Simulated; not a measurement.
Bh, configuration [Rn] 5f14 6d5.5 7s1.5 (fractional occupations, a model configuration). All-electron calculation, scalar-relativistic Kohn-Sham, r2SCAN, spin-unpolarised, spherical densities, finite nucleus; meta-GGA in the generalised Kohn-Sham scheme; Fermi nuclear charge, rms radius 5.97 fm (estimated from 0.836 A^(1/3) + 0.57 fm). Program: a radial shooting solver on a logarithmic mesh with Libxc functionals.

X-ray form factor f0, the Fourier transform of the density (f0(0) = 107):

| sin(theta)/lambda (1/angstrom) | f0 (electrons) |
|---|---|
| 0.05 | 105.522 |
| 0.1 | 101.731 |
| 0.15 | 96.844 |
| 0.2 | 91.712 |
| 0.25 | 86.691 |
| 0.3 | 81.893 |
| 0.4 | 73.117 |
| 0.5 | 65.550 |
| 0.6 | 59.168 |
| 0.8 | 49.310 |
| 1 | 42.213 |
| 1.25 | 35.756 |
| 1.5 | 30.780 |
| 2 | 22.931 |

The run behind this took 0.13 s of wall time on one thread (processor not recorded).
